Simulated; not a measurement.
Initial-state core-level shifts of neutral thorium when its valence configuration changes from [Rn] 6d2 7s2. All-electron calculation, Dirac Kohn-Sham, PBE, spin-unpolarised, spherical densities, finite nucleus; open shells are shared between the two j in proportion to 2j + 1; Fermi nuclear charge, rms radius 5.7848 fm. Program: a radial shooting solver on a logarithmic mesh with Libxc functionals. Shifts are changes of the shell-averaged eigenvalues in eV (positive: less bound); the change of the density at the nucleus, which sets a Mossbauer isomer shift, is in e/bohr^3, on a base of 5.217e+06.

6d2 7s1 7p1: 1s -1.306; 3d -1.294; 5s -1.294; 5d -1.285; density at nucleus -121.9
6d1 7s2 7p1: 1s -2.505; 3d -2.567; 5s -2.535; 5d -2.530; density at nucleus +49.4
6d2 7p2: 1s -2.519; 3d -2.496; 5s -2.494; 5d -2.476; density at nucleus -258.5
6d4: 1s +1.833; 3d +1.949; 5s +1.919; 5d +1.937; density at nucleus -282.2
5f1 6d1 7s2: 1s +3.814; 3d +4.363; 5s +4.273; 5d +3.917; density at nucleus -101.7
6d3 7s1: 1s +1.005; 3d +1.067; 5s +1.049; 5d +1.056; density at nucleus -149.9
5f0.5 6d2 7s0.5 7p1: 1s +1.207; 3d +1.544; 5s +1.479; 5d +1.296; density at nucleus -242.6
6d2 7s1.5 7p0.5: 1s -0.668; 3d -0.662; 5s -0.661; 5d -0.657; density at nucleus -58.8
6d1.5 7p2.5: 1s -3.708; 3d -3.718; 5s -3.698; 5d -3.676; density at nucleus -248.5

Cost: 10 timed runs behind this took 0.14 to 0.17 s of wall time each (median 0.16 s), on one thread (processor not recorded).
